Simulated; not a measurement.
The numbers below are computed, except where a source is named.
The thorium ion Th2+ inside a hard spherical wall (all orbitals vanish at R), configuration held at [Rn] 5f1 6d1 and not refilled when levels cross. Level of theory: scalar-relativistic Kohn-Sham, LDA (Slater exchange, VWN5 correlation), spin-polarised, spherical densities, point nucleus; open shells are filled with parallel spins first (spin-orbit coupling, left out, can overturn this in heavy ions) (a radial shooting solver on a logarithmic mesh with Libxc functionals). Eigenvalues in eV for spin up, with the zero of energy where the potential of the charges vanishes at infinity; a dash marks a level that is unbound or too diffuse for the functional's potential to be trusted. A positive occupied level is held by the wall or, in an anion where self-interaction has pushed it up, behind a barrier. The pressure on the wall is -dE/dV.

R (bohr)	E (hartree)	kinetic (hartree)	e(6s)	e(6p)	e(7s, empty)	e(6d)	e(5f)	e(7p, empty)	pressure (GPa)
free	-26433.6219	30839.800	-56.600	-34.517	-14.844	-14.299	-14.257	-10.078	0
15	-26433.6219	30839.800	-56.600	-34.517	-14.844	-14.299	-14.257	-10.078	< 0.0001
10	-26433.6219	30839.800	-56.599	-34.516	-14.841	-14.298	-14.256	-10.045	0.000736
8	-26433.6214	30839.805	-56.573	-34.492	-14.780	-14.268	-14.230	-9.751	0.0280
7	-26433.6196	30839.821	-56.505	-34.431	-14.584	-14.177	-14.161	-9.134	0.165
6	-26433.6117	30839.877	-56.298	-34.246	-13.877	-13.854	-13.944	-7.458	0.998
5	-26433.5743	30840.117	-55.688	-33.689	-11.430	-12.737	-13.262	-2.840	7.10
3.5	-26432.9374	30843.855	-50.927	-28.500	9.067	-3.062	-7.524	27.043	259
3	-26431.7152	30850.132	-45.206	-21.310	33.519	8.896	-0.774	58.364	1050
2.5	-26427.8964	30867.462	-31.565	-3.222	87.802	36.586	13.572	123.64	4900
2	-26414.3980	30922.025	8.256	49.143	220.86	108.50	47.410	275.75	29000

Run times: 11 timed runs behind this needed 0.23 to 0.28 s of wall time each (median 0.26 s), on one thread (processor not recorded).
